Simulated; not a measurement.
Reaction (ligand exchange at the Si–C bond): `[SiH3]C1=CO[SiH2]1` + `CS[Si]O` → `CS[Si]O[SiH3]` + `C1=C[SiH2]O1`

Calculated with an electronic-structure code (gas phase, PBE0-D4/def2-TZVP geometries, no zero-point term in ΔE). CBS: MP2 limit from def2 TZ/QZ plus the TZ coupled-cluster correction, frozen cores. This one scheme is used for every species. Functionals use def2-TZVPP. B3LYP here is the variant with VWN-RPA as its local correlation; programs differ in this. One conformer a species, not always the lowest.

`[SiH3]C1=CO[SiH2]1`:

Cartesian coordinates in Å:
```
Si 0.255 1.687 -0.751
C -0.036 0.046 0.008
C -1.046 -0.364 0.809
O -0.923 -1.677 1.184
Si 0.517 -1.691 0.248
H -0.840 2.616 -0.357
H 1.553 2.260 -0.306
H 0.293 1.592 -2.235
H -1.916 0.166 1.194
H 1.710 -1.979 1.080
H 0.433 -2.656 -0.874
```

`CS[Si]O`:

```xyz
8

C    -0.948   -0.360    1.172
S     0.087   -0.779   -0.257
Si    0.771    1.184   -0.790
O     1.722    0.845   -2.095
H    -0.566   -0.875    2.053
H    -1.971   -0.679    0.978
H    -0.935    0.718    1.352
H     1.839   -0.054   -2.413
```

`CS[Si]O[SiH3]`:

Cartesian coordinates in Å:
```
C -0.978 0.187 -2.001
S -2.308 0.586 -0.838
Si -1.531 0.453 1.151
O 0.042 0.023 0.874
Si 1.423 -0.318 1.704
H -0.056 -0.022 -1.462
H -0.834 1.036 -2.668
H -1.273 -0.685 -2.583
H 1.837 -1.706 1.386
H 1.195 -0.184 3.166
H 2.480 0.630 1.273
```

`C1=C[SiH2]O1`:

Cartesian coordinates in Å:
```
C -0.584 -0.969 -0.106
C 0.521 -0.640 0.586
Si 0.236 1.007 -0.158
O -1.071 0.111 -0.811
H -1.139 -1.899 -0.204
H 1.125 -1.261 1.225
H -0.231 2.135 0.683
H 1.143 1.516 -1.215
```

(1) Is it downhill or uphill in electronic energy at CCSD(T)/CBS, and by how much? (Best estimate.)

(2) What do these levels give: PBE0-D4, B3LYP-D4, ωB97X-V, B2PLYP, PBE, r2SCAN, PBE0, MP2/def2-TZVPP, SCS-MP2/def2-TZVPP, CCSD(T)/def2-TZVPP, HF/def2-QZVPP, SCS-MP2/def2-QZVPP? (Estimate.)

Largest T1 diagnostic among the species: 0.014.

Answers

(1) The calculation gave: Downhill: ΔE = -16.5 kcal/mol.

(2) The calculation gave: PBE0-D4 -14.2, B3LYP-D4 -17.3, ωB97X-V -16.2, B2PLYP -17.2, PBE -13.1, r2SCAN -15.5, PBE0 -14.1, MP2/def2-TZVPP -16.2, SCS-MP2/def2-TZVPP -17.4, CCSD(T)/def2-TZVPP -16.8, HF/def2-QZVPP -20.8, SCS-MP2/def2-QZVPP -17.3 kcal/mol.

In def2-TZVPP, CCSD(T) changes the Hartree–Fock value by +3.6 kcal/mol (the triples alone add +0.6 kcal/mol) and MP2 changes it by +4.2 kcal/mol. From PBE to PBE0 (25 % exact exchange), in def2-TZVPP and without D4, ΔE moves by −1.0 kcal/mol.

Wall times of runs on species here (8 to 11 atoms): PBE0-D4/def2-TZVPP single point (4 runs), 2.6 to 3.2 s each on 2 to 4 threads; B3LYP-D4/def2-TZVPP single point (4 runs), 3.9 to 5.5 s each on 2 to 4 threads; MP2/def2-QZVPP single point (3 runs), 17 to 23 s each on 2 to 4 threads; CCSD(T)/def2-QZVPP single point, 31 s on one NVIDIA H100 GPU, with 2 threads; CCSD(T)/def2-TZVPP single point (4 runs), 15 s to 2.3 min each on 2 to 4 threads, plus one NVIDIA H100 GPU for one of the runs; PBE0-D4/def2-TZVP vibrational analysis (2 runs), 1.7 to 2.1 min each on 2 to 4 threads. They ran on various AMD EPYC, Arm Neoverse and Intel Xeon processors. The hosts and some GPUs were shared, and the program was a development build.
